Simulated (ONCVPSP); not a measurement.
**Building the ONCV potential for Pu (PW91, scalar-relativistic).**

The input file (ONCVPSP 4.0.1):

```
# ATOM AND REFERENCE CONFIGURATION
# atsym  z   nc   nv     iexc    psfile
  Pu 94.00   15    2  -109134      upf
#
#   n    l    f
    1    0    2.00
    2    0    2.00
    2    1    6.00
    3    0    2.00
    3    1    6.00
    3    2   10.00
    4    0    2.00
    4    1    6.00
    4    2   10.00
    4    3   14.00
    5    0    2.00
    5    1    6.00
    5    2   10.00
    6    0    2.00
    6    1    6.00
    5    3    6.00
    7    0    1.00
#
# PSEUDOPOTENTIAL AND OPTIMIZATION
# lmax
    3
#
#   l,   rc,      ep,       ncon, nbas, qcut
    0    2.90    0.00    4    8    1.80
    1    2.75    0.27    4    8    3.20
    2    2.80    0.12    4    7    3.40
    3    1.50    0.00    4    9    9.30
#
# LOCAL POTENTIAL
# lloc, lpopt,  rc(5),   dvloc0
    4    5    1.35    0.00
#
# VANDERBILT-KLEINMAN-BYLANDER PROJECTORs
# l, nproj, debl
    0    2    0.80
    1    2    0.60
    2    1    0.90
    3    3    3.10
#
# MODEL CORE CHARGE
# icmod, fcfact, rcfact
    0    0.00    0.00
#
# LOG DERIVATIVE ANALYSIS
# epsh1, epsh2, depsh
   -2.00    5.00    0.02
#
# OUTPUT GRID
# rlmax, drl
    6.00    0.01
#
# TEST CONFIGURATIONS
# ncnf
    4
# nvcnf
#   n    l    f
    2
    5    3    6.00
    7    0    2.00
#
    2
    5    3    6.00
    7    0    0.00
#
    2
    5    3    5.00
    7    0    0.00
#
    2
    5    3    7.00
    7    0    0.00
#
```

Command:

```bash
oncvpsp.x < Pu.dat > Pu.out
```

The program printed (shortened: citation, most of the input echo, consistency checks and plot data are left out):

```
[... start of the log left out ...]
         0.00001     0.00027       19.29

Calculating optimized projector #   2

 for l=   0

    Fraction of norm inside rc  0.246810
    Optimizing pswf for qcut=   1.80 a_B^-1,  ecut=   1.61 Ha
    Residual kinetic energy error=  6.60D-02 Ha

    Energy error per electron        Cutoff
         Ha          eV             Ha
         0.01000     0.27211        4.35
         0.00100     0.02721       24.04
         0.00010     0.00272       28.87
         0.00001     0.00027       37.56

   Wellstate for l =  1  n =  8
     eigenvalue =   0.2700
     asymptotic potential =   0.7700
     half-point radius =  7.3924

   Wellstate for l =  1  n =  8
     eigenvalue =   0.8700
     asymptotic potential =   1.3700
     half-point radius =  4.8226

Calculating optimized projector #   1

 for l=   1

    Fraction of norm inside rc  0.095700
    Optimizing pswf for qcut=   3.20 a_B^-1,  ecut=   5.12 Ha
    Residual kinetic energy error=  3.07D-04 Ha
 ERROR pspot:  first pseudo wave function has node,          program will stop
 ERROR pspot: try changing psp parameters for this l
```

The run stopped because the optimised pseudo-wave of the first projector has a node, so the radial equation cannot be inverted for a potential.

The run took about 1.1 s on one core of a shared server CPU.
